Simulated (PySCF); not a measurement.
# What builds the third ionisation energy along the noble gases

Calculated with PySCF 2.14 from differences of total energies of unrestricted determinants, without spin-orbit coupling. Each column adds one step, in eV (sums use unrounded values): valence MP2, valence CCSD, valence triples, then the next inner shell at CCSD(T) (Ne 1s, Ar 2s 2p, Kr 3s 3p 3d, Xe 4s 4p 4d, Rn 5s 5p 5d). References (NIST) marked * lie between the lowest fine-structure levels; the others compare directly ((s) semi-empirical, (t) theoretical).

```tsv
element	UHF	+ MP2	+ CCSD	+ (T)	+ inner shell	sum	reference
Ne [He] 2s2 2p4 → [He] 2s2 2p3 (x2c-TZVPPall, spin-free X2C)	61.847	1.154	0.038	0.014	0.012	63.065	63.423 *
Ar [Ne] 3s2 3p4 → [Ne] 3s2 3p3 (x2c-TZVPPall, spin-free X2C)	39.362	0.798	0.111	0.026	0.021	40.318	40.735 ± 0.012 (s) *
Kr [Ar] 3d10 4s2 4p4 → [Ar] 3d10 4s2 4p3 (x2c-TZVPPall, spin-free X2C)	34.347	0.703	0.118	0.022	0.039	35.228	35.838 ± 0.02 *
Xe [Kr] 4d10 5s2 5p4 → [Kr] 4d10 5s2 5p3 (x2c-TZVPPall, spin-free X2C)	29.301	0.567	0.119	0.017	0.116	30.121	31.05 ± 0.04 (s) *
Rn [Xe] 4f14 5d10 6s2 6p4 → [Xe] 4f14 5d10 6s2 6p3 (x2c-TZVPPall, spin-free X2C)	27.557	0.610	0.131	0.019	0.110	28.427	29.4 ± 1 (s) *
```

What remains against the references is mostly basis incompleteness and, for starred values, spin-orbit coupling.

These are valence bases, so the inner-shell step is incomplete.
